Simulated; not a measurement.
Isomers of C15H24LaN3O3 (singlet), relaxed with PBE-D4/def2-SVP; total energies from the program at r2SCAN0-D4/def2-TZVP.

| isomer | description | energy (Eh) |
| --- | --- | --- |
| A | point group not assigned; 12 × C–C 1.40 to 1.52 Å; 3 × La–O 2.38 to 2.41 Å; 3 × C–N 1.32 to 1.33 Å; 3 × C–O 1.29 Å; 3 × La–N 2.57 to 2.58 Å; 21 × C–H 1.10 to 1.11 Å; 3 × H–N 1.03 Å | -1007.52206 |
| B | fac-La(acnac)3 (C₁₅H₂₄LaN₃O₃) | -1007.52232 |

In the def2 sets La takes a core potential; there is no spin–orbit coupling. Single mean-field runs in def2-TZVP are fitted with def2-universal-jkfit.

Task: Work out the relative energies (1 Eh = 2625.5 kJ/mol) and the Boltzmann populations at 800 K from electronic energies alone (R = 8.314 J/mol/K).

Result: ΔE: A 0.7, B 0.0 kJ/mol. RT = 6.65 kJ/mol. Factors exp(−ΔE/RT): A 0.9, B 1; sum 1.900. Populations: A 47.4 %, B 52.6 %. Zero-point energy, vibrational entropy and symmetry numbers are left out and can shift these; an error of 4 kJ/mol changes a ratio by a factor of 1.8. Over the other density-functional and correlated levels in def2 sets, the gap between B and A ranges from -2 to 1 kJ/mol.

Cost: of two timed runs behind this (r2SCAN0-D4/def2-TZVP single point; inputs of 46 atoms), the shorter needed 12 s of wall time and the longer 14 s, on one NVIDIA H100 GPU, with 2 threads of AMD EPYC 7R13. The hosts and some GPUs were shared, and the program was a development build.
